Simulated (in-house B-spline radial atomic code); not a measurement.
TDHF excitations of the bohrium ion Bh⁷⁺

Method: TDHF. Computed with an all-electron radial atomic-structure program (B-spline basis): linear response of the closed shell [Rn] 5f14 with bare exchange (time-dependent Hartree-Fock); scalar-relativistic (spin-free one-electron X2C), finite nucleus, no spin-orbit coupling, no double excitations, S, P, D and F terms only; shells from n = 4 respond. Only terms of natural parity with L up to 3 were computed.

Spin-orbit coupling is strong here, so these LS terms don't match observed levels.

Command:
```bash
python run_td.py task.json out
```
Settings (radii: box in bohr, nucleus in fm):
```
Z                        107
electrons                100
configuration            [Rn] 5f14
hamiltonian              x2c
method                   hf
box_radius               12.81
rms_radius               5.97332
intervals                68
```

Time taken, with all properties: 4 s on 1 thread of Intel(R) Xeon(R) 6975P-C (Granite Rapids), with other jobs on the host.

The lowest states, in the order of their Tamm-Dancoff energies; the method's threshold (minus the highest occupied level) is 134.88 eV. Labels give the largest channel, * marks a mixed state, and oscillator strengths are full-response dipole values. Energies in eV:

```csv
state,full response,Tamm-Dancoff,oscillator strength
5f → 6d 3P,42.07,42.29,-
5f → 6d 3F,44.08,44.27,-
5f → 6d 1P,45.24,45.43,0.0645
5f → 6d 1F,45.59,45.61,-
6p → 6d 3P,46.44,46.56,-
6p → 6d 3F,47.69,47.86,-
6p → 6d 1F,49.67,49.76,-
5f → 7s 3F,53.95,53.97,-
5f → 7s 1F,54.28,54.29,-
6p → 6d 1P*,?,?,?
6p → 7s 3P,56.97,56.99,-
6p → 7s 1P,58.21,58.66,3.65
5f → 7p 3D,69.59,69.62,-
5f → 7p 1D,70.25,70.28,-
6p → 7p 3S,71.06,71.09,-
6p → 7p 3D,?,?,-
```

(1) Where does 6p → 7p 3D lie?

(2) Where does 6p → 6d 1P lie?

(3) How large is the singlet-triplet splitting of 5f → 6d (P terms) in Tamm-Dancoff?

(4) What polarisabilities and dispersion coefficient does the method give?

## Answers

(1) At 72.80 eV in full response, 72.82 eV in Tamm-Dancoff.

(2) At 55.92 eV in full response, 56.85 eV in Tamm-Dancoff, oscillator strength 3.65.

(3) 3.15 eV, from the unrounded values.

(4) Dipole 2.448 bohr³, quadrupole 2.791 bohr⁵, C6 12.64 hartree·bohr⁶ for two such species.
